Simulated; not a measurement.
The numbers below are computed, except where a source is named.
All-electron atom: Ta IV in [Xe] 4f14 5d2. Code: a radial shooting solver on a logarithmic mesh with Libxc functionals. Model: scalar-relativistic Kohn-Sham, PBE, spin-unpolarised, spherical densities, finite nucleus; Fermi nuclear charge, rms radius 5.3507 fm.

Local quantities along the radius. ELF = 1/(1 + alpha^2) is the electron localisation function; alpha = (tau - tau_W)/tau_unif compares the Pauli kinetic energy density with that of the uniform gas. tau is taken from the large components.

```
   r/bohr * ELF (the largest magnitude, 0.999, reaches the edge; | marks zero)
 0.001998 |                                                      *
 0.002708 |                                                      *
   0.0037 |                                                      *
 0.005014 |                                                      *
 0.006795 |                                                      *
  0.00921 |                                                     *
  0.01248 |                                                 *
  0.01692 |                                     *
  0.02293 |                    *
  0.03107 |                   *
  0.04211 |                                 *
  0.05707 |                                        *
  0.07734 |                              *
   0.1057 |                  *
   0.1432 |                                 *
   0.1941 |                                      *
    0.263 |                *
   0.3565 |                         *
   0.4831 |                                      *
   0.6547 |                          *
   0.8874 |                  *
    1.203 |                              *
     1.63 |                           *
    2.227 |       *
    3.018 |*
     4.09 *
    5.543 *
```

On this mesh the ELF has minima near r = 0.027, 0.11, 0.31, 0.89 bohr, which separate the shells, and maxima near 0.057 (0.74), 0.17 (0.72), 0.48 (0.71), 1.4 (0.59).

Self-consistent cycle (total energy in hartree, residual of the potential): 1: -15569.83910, 2e+01; 2: -15595.06198, 8e+00; 3: -15600.21792, 1e+00; 4: -15600.01405, 2e+00; 5: -15600.53977, 3e-01; 6: -15600.55420, 1e-01; 7: -15600.55520, 6e-02; 8: -15600.55580, 1e-02; 9: -15600.55582, 6e-04; 10: -15600.55582, 3e-05; 11: -15600.55582, 7e-05; 12: -15600.55582, 3e-06; 13: -15600.55582, 4e-08; 14: -15600.55582, 2e-08; 15: -15600.55582, 8e-09.

The calculation behind this took 0.21 s of wall time on one thread (processor not recorded).
